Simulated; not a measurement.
All-electron atom: Bh II in [Rn] 5f13 6d6 7s1 (not the ground configuration).

Method: Dirac Kohn-Sham, PBE, spin-unpolarised, spherical densities, finite nucleus; open shells are shared between the two j in proportion to 2j + 1; Fermi nuclear charge, rms radius 5.97 fm (estimated from 0.836 A^(1/3) + 0.57 fm); computed with a radial shooting solver on a logarithmic mesh with Libxc functionals.

Energy parts (hartree):
part                        energy
total                  -41791.0220
kinetic                 56861.5184
electron-nucleus      -113099.5785
Hartree                 15087.0223
exchange-correlation     -639.9841

Orbitals (lengths in bohr, moments of r in powers of bohr; r(max) is where P^2 peaks):
orbital     occ.  eigenvalue (hartree)    r(max)       <r^4>   <1/r>
1s1/2          2             -6220.260  0.005945   8.338e-08   166.1
2s1/2          2             -1236.555   0.03779  0.00001033   43.79
2p1/2          2             -1202.000   0.02538   5.528e-06   44.11
2p3/2          4             -893.6632   0.03652  0.00001446   27.22
3s1/2          2             -327.1661    0.1081   0.0003693   15.53
3p1/2          2             -310.5492   0.09875   0.0003015   15.52
3p3/2          4             -236.7907    0.1204   0.0006033   11.02
3d3/2          4             -210.7333   0.09142   0.0003669   10.92
3d5/2          6             -197.4200   0.09685   0.0004401   10.19
4s1/2          2             -91.15937    0.2393    0.007019   6.638
4p1/2          2             -83.17362    0.2338    0.006840   6.548
4p3/2          4             -62.55351    0.2739     0.01249   5.015
4d3/2          4             -50.06349    0.2600     0.01207   4.846
4d5/2          6             -46.57655    0.2707     0.01403   4.585
4f5/2          6             -30.14314    0.2230     0.01202   4.363
4f7/2          8             -29.13784    0.2275     0.01290   4.265
5s1/2          2             -22.74885    0.4804      0.1064   3.049
5p1/2          2             -19.28495    0.4867      0.1185   2.943
5p3/2          4             -13.60671    0.5638      0.2173   2.349
5d3/2          4              -8.54498    0.5877      0.3042   2.140
5d5/2          6              -7.71855    0.6104      0.3585   2.033
5f5/2    5.57143              -1.89730    0.6770       1.045   1.617
5f7/2    7.42857              -1.74244    0.6906       1.169   1.574
6s1/2          2              -3.99588    0.9732       2.115   1.320
6p1/2          2              -2.83553     1.033       3.021   1.204
6p3/2          4              -1.77865     1.233       6.775  0.9459
6d3/2        2.4              -0.52639     1.551       32.78  0.6689
6d5/2        3.6              -0.45349     1.649       44.83  0.6194
7s1/2          1              -0.54158     2.342       98.66  0.4738

The highest occupied level is 6d5/2 at -12.340 eV. Summed over all electrons, <r^2> = 71.32 bohr^2, which gives a Langevin (diamagnetic) susceptibility term of -56.5 x 10^-6 cm^3/mol. The electron density at the nucleus is 2.244e+07 e/bohr^3.

Timing: the run behind this took 0.23 s (wall time) on one thread (processor not recorded).
